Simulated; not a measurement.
Species: Cd36+. Configuration: [He] 2s1.75 2p6 3s2 4f0.25 (fractional occupations, a model configuration). Calculated with a radial shooting solver on a logarithmic mesh with Libxc functionals: Dirac Kohn-Sham, BLYP, spin-unpolarised, spherical densities, finite nucleus; open shells are shared between the two j in proportion to 2j + 1; Fermi nuclear charge, rms radius 4.6087 fm.

Normalised radial functions P(r) = r R(r) (large component), r in bohr:

r	2s1/2	2p1/2	4f7/2
0.001319	0.3334	0.0155	0.0000
0.001663	0.4072	0.0211	0.0000
0.002097	0.4950	0.0291	0.0000
0.002645	0.5980	0.0405	0.0000
0.003336	0.7171	0.0570	0.0000
0.004207	0.8514	0.0808	0.0000
0.005305	0.9981	0.1152	0.0000
0.00669	1.1507	0.1649	0.0000
0.008437	1.2980	0.2362	0.0000
0.01064	1.4213	0.3375	0.0000
0.01331	1.4927	0.4734	0.0001
0.01679	1.4822	0.6650	0.0002
0.02117	1.3434	0.9191	0.0005
0.0267	1.0321	1.2423	0.0013
0.03367	0.5169	1.6304	0.0030
0.04246	-0.2010	2.0595	0.0069
0.05355	-1.0630	2.4774	0.0155
0.06753	-1.9364	2.8018	0.0337
0.08517	-2.6251	2.9318	0.0706
0.1074	-2.9263	2.7832	0.1417
0.1355	-2.7299	2.3393	0.2693
0.1708	-2.1074	1.6885	0.4788
0.2154	-1.3087	1.0070	0.7827
0.2717	-0.6265	0.4729	1.1515
0.3426	-0.2179	0.1643	1.4811
0.4321	-0.0510	0.0390	1.6068
0.5449	-0.0073	0.0057	1.4081
0.6872	-0.0006	0.0005	0.9442
0.8667	0.0000	0.0000	0.4530
1.093	0.0000	0.0000	0.1427
1.378	0.0000	0.0000	0.0258

2s1/2: eigenvalue -6011.0 eV, 1 radial node at r = 0.0400 bohr, <r> = 0.129 bohr, 90 % of the charge inside 0.199 bohr. 2p1/2: eigenvalue -5772.2 eV, 0 radial nodes, <r> = 0.109 bohr, 90 % of the charge inside 0.178 bohr. 4f7/2: eigenvalue -1149.3 eV, 0 radial nodes, <r> = 0.479 bohr, 90 % of the charge inside 0.696 bohr.

Run time: the calculation behind this took 0.06 s of wall time on one thread of Arm Neoverse V2. The host was shared, so the time is rough.
